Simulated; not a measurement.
Values are calculated unless marked as measured or tabulated.
Sr III, 36 electrons, occupied as [Ar] 3d10 4s2 4p5.5 4f0.5 (fractional occupations, a model configuration).

Code: a radial shooting solver on a logarithmic mesh with Libxc functionals. Model: scalar-relativistic Kohn-Sham, BP86, spin-polarised, spherical densities, finite nucleus; open shells are filled with parallel spins first (spin-orbit coupling, left out, can overturn this in heavy ions); Fermi nuclear charge, rms radius 4.224 fm.

Energy parts (eV):
| part | energy |
|---|---|
| total | -86504.467 |
| kinetic | 88708.254 |
| electron-nucleus | -207624.063 |
| Hartree | 35272.929 |
| exchange-correlation | -2861.586 |

Orbitals (lengths in bohr, moments of r in powers of bohr):
orbital	occ.	eigenvalue (eV)	<r>
1s up	1	-15960.93	0.03916
1s down	1	-15960.88	0.03916
2s up	1	-2178.347	0.1725
2s down	1	-2178.315	0.1725
2p up	3	-1937.851	0.1504
2p down	3	-1937.799	0.1504
3s up	1	-353.4842	0.4920
3s down	1	-353.4180	0.4920
3p up	3	-275.8772	0.4984
3p down	3	-275.8029	0.4983
3d up	5	-147.7473	0.4980
3d down	5	-147.6629	0.4978
4s up	1	-59.6781	1.338
4s down	1	-59.1746	1.338
4p up	3	-41.1336	1.518
4p down	2.5	-40.6322	1.519
4f up	0.5	-5.7247	6.242

The highest occupied level is 4f up at -5.725 eV. Spin moment in Bohr magnetons: 1. Summed over all electrons, <r^2> = 45.89 bohr^2, which gives a Langevin (diamagnetic) susceptibility term of -36.3 x 10^-6 cm^3/mol. The electron density at the nucleus is 6.201e+04 e/bohr^3 (large components only).

The run behind this took 0.21 s of wall time on one thread of Arm Neoverse V2. The host was shared, so the time is rough.
